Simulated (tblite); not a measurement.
C6H5NP2.
SMILES with atom numbers: `[CH3:1][c:2]1[cH:3][p:4][cH:5][p:6][c:7]1[C:8]#[N:9]` (hydrogens: H10, H11, H12 on C1; H13 on C3; H14 on C5)

Structure optimised with GFN2-xTB, isolated species.

Question: Give the optimised bond lengths and angles.

Answer: 
```json
{"bond": "C1–C2", "length (Å)": "1.502", "order": "single"}
{"bond": "C2–C3", "length (Å)": "1.380", "order": "aromatic"}
{"bond": "C3–P4", "length (Å)": "1.737", "order": "aromatic"}
{"bond": "P4–C5", "length (Å)": "1.728", "order": "aromatic"}
{"bond": "C5–P6", "length (Å)": "1.725", "order": "aromatic"}
{"bond": "P6–C7", "length (Å)": "1.753", "order": "aromatic"}
{"bond": "C7–C8", "length (Å)": "1.411", "order": "single"}
{"bond": "C8≡N9", "length (Å)": "1.148", "order": "triple"}
{"bond": "C2–C7", "length (Å)": "1.403", "order": "aromatic"}
{"bond": "C1–H10, C1–H11, C1–H12", "length (Å)": "1.089", "order": "single"}
{"bond": "C3–H13", "length (Å)": "1.085", "order": "single"}
{"bond": "C5–H14", "length (Å)": "1.086", "order": "single"}
```

Bonds in one row agree within 0.01 Å and their mean is given. Orders are formal, as drawn. A selection of angles:
```json
{"angle": "C1–C2–C3", "degrees": "118.8"}
{"angle": "C1–C2–C7", "degrees": "117.1"}
{"angle": "C3–C2–C7", "degrees": "124.1"}
{"angle": "C2–C3–P4", "degrees": "129.7"}
{"angle": "C3–P4–C5", "degrees": "102.9"}
{"angle": "P4–C5–P6", "degrees": "131.7"}
{"angle": "C5–P6–C7", "degrees": "102.5"}
{"angle": "P6–C7–C8", "degrees": "113.0"}
{"angle": "C2–C7–P6", "degrees": "129.0"}
{"angle": "C2–C7–C8", "degrees": "117.9"}
{"angle": "C7–C8–N9", "degrees": "179.1"}
```

The C–C distances run from 1.380 Å (C2–C3, aromatic) to 1.502 Å (C1–C2, drawn single), a spread of 0.122 Å. Of the pairs four or more bonds apart, C8···H12 is among the closest relative to their van der Waals radii: 2.67 Å, 92 % of the sum of Bondi's values. The C–P distances run from 1.725 Å (C5–P6, aromatic) to 1.753 Å (P6–C7, aromatic), a spread of 0.028 Å. The 6-membered ring C2–C3–P4–C5–P6–C7 has internal angles of 102.5° to 131.7°; it is planar, 0.00 Å rms from its mean plane, widest ring torsion 0°. The 9 heavy atoms lie in one plane (0.002 Å rms).

Its GFN2-xTB frequencies are all real (lowest 70 cm⁻¹). 2 starts were optimised and ended at 0.00 and 0.02 kcal/mol (GFN2-xTB); the lowest of these is shown.

These are computed values.

Wall time of the runs with 14 atoms in the input: GFN2-xTB geometry optimisation, 0.77 s; GFN2-xTB harmonic vibrations run, 0.89 s. They ran on one thread of Arm Neoverse N1. The times give a sense of scale, and aren't a controlled comparison. The hosts were shared, so the times are rough.
